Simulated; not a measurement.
# A barrier at the coupled-cluster level

Start structure (CH$_{4}$Cl$_{2}$Sn, singlet), relaxed at PBE0-D4/def2-TZVP:

```
atom    x (Å)    y (Å)    z (Å)
 Sn1  -1.3085   1.6062  -0.6127
  H2   1.2768  -1.9613  -0.0768
  C3   0.6391  -1.0892  -0.2229
  H4   0.5917  -0.5295   0.7119
 Cl5   0.4601   2.8829   0.3085
 Cl6  -2.3757   0.9959   1.4111
  H7  -0.3566  -1.4334  -0.5081
  H8   1.0733  -0.4718  -1.0112
```

The step: SnCl₂ + CH₄ → CH₂Cl₂Sn ([CH2][Sn]([Cl])[Cl]) + H₂; bonds formed: Sn1–C3, H2–H4; bonds broken: H2–C3, C3–H4. Program: an electronic-structure code. Basis: def2-TZVPP and def2-QZVPP. Cores are frozen in the correlated methods. Filled d shells of the heavier atoms are correlated. Core potentials replace the inner electrons of the atoms past krypton. The def2 sets are not built for correlating such inner shells, so the correlated values are less sure here. Extrapolation: Hartree–Fock as exp(−7.88 √X), correlation as X^−2.97. Energies below are by CCSD(T) at an estimated basis limit (MP2 extrapolated from triple and quadruple zeta, plus CCSD(T) − MP2 in triple zeta).

Problem. What are the electronic barrier and the energy of the step, from the start structure to the end structure? (Judge from chemistry; the value comes from the calculation.)

Solution. The calculation gives: Barrier 3.830 eV; step energy 3.328 eV (uphill); reverse barrier, their difference, 0.502 eV. Barrier and step energy count from the start structure, the reverse barrier from the end structure.

The saddle point: One imaginary mode of 479i cm⁻¹.
```tsv
pair	start (Å)	saddle (Å)	end (Å)
Sn1–C3	3.35	2.13	1.99
H2–H4	1.77	0.82	0.75
H2–C3	1.09	2.05	3.55
C3–H4	1.09	1.46	2.81
```

Zero-point energy (harmonic, PBE0-D4): ZPE is 1.288 eV at the start and 1.043 eV at the saddle, so the barrier goes from 3.830 to 3.585 eV.

No T1 diagnostic of these runs exceeds 0.023. The restricted Hartree–Fock reference is unstable towards an unrestricted one at one or more of these structures. A large double-excitation amplitude points to some diradical character; no triplet was computed. The start structure is not quite a true minimum (one mode of 50i cm⁻¹).

Labels in which every atom is bracketed show which atoms are joined, not bond orders.

For scale, one of the runs: CCSD(T)/def2-TZVPP, 221 basis functions (an equivalent command: `dft run in.yaml --threads 4`). Hardware: 4 CPU threads, shared host. Wall time 2.6 min; peak host memory 3.6 GiB.
